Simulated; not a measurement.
Isoelectronic series with 30 electrons, all held in the configuration [Ar] 3d10 4s2, which need not be the ground one along the series. Method: scalar-relativistic Kohn-Sham, r2SCAN, spin-unpolarised, spherical densities, finite nucleus; meta-GGA in the generalised Kohn-Sham scheme; Fermi nuclear charge, rms radius of each element as measured or else 0.836 A^(1/3) + 0.57 fm; computed with a radial shooting solver on a logarithmic mesh with Libxc functionals. Total energies (hartree) and mean radii <r> (bohr):

Zn: E (hartree) -1796.29857; 4s 2.649; 3d 0.9074; 3p 0.7132
Sr8+: E (hartree) -3161.53914; 4s 1.202; 3d 0.4901; 3p 0.4948
Pd16+: E (hartree) -4951.03868; 4s 0.8258; 3d 0.3497; 3p 0.3733
Xe24+: E (hartree) -7179.86890; 4s 0.6317; 3d 0.2734; 3p 0.2986
Sm32+: E (hartree) -9869.4878; 4s 0.5104; 3d 0.2247; 3p 0.2480
Yb40+: E (hartree) -13048.2090; 4s 0.4263; 3d 0.1907; 3p 0.2114
Pt48+: E (hartree) -16753.1511; 4s 0.3640; 3d 0.1655; 3p 0.1837
Rn56+: E (hartree) -21032.8636; 4s 0.3156; 3d 0.1460; 3p 0.1618
Pu64+: E (hartree) -25953.0368; 4s 0.2765; 3d 0.1305; 3p 0.1441
No72+: E (hartree) -31605.7850; 4s 0.2439; 3d 0.1178; 3p 0.1295
Ds80+: E (hartree) -38117.4689; 4s 0.2160; 3d 0.1073; 3p 0.1171
Og88+: E (hartree) -45680.8913; 4s 0.1914; 3d 0.09830; 3p 0.1065

Cost: 12 timed runs behind this took 0.1 to 5.5 s of wall time each (median 0.11 s), on one thread of Arm Neoverse N1. The hosts were shared, so the times are rough.
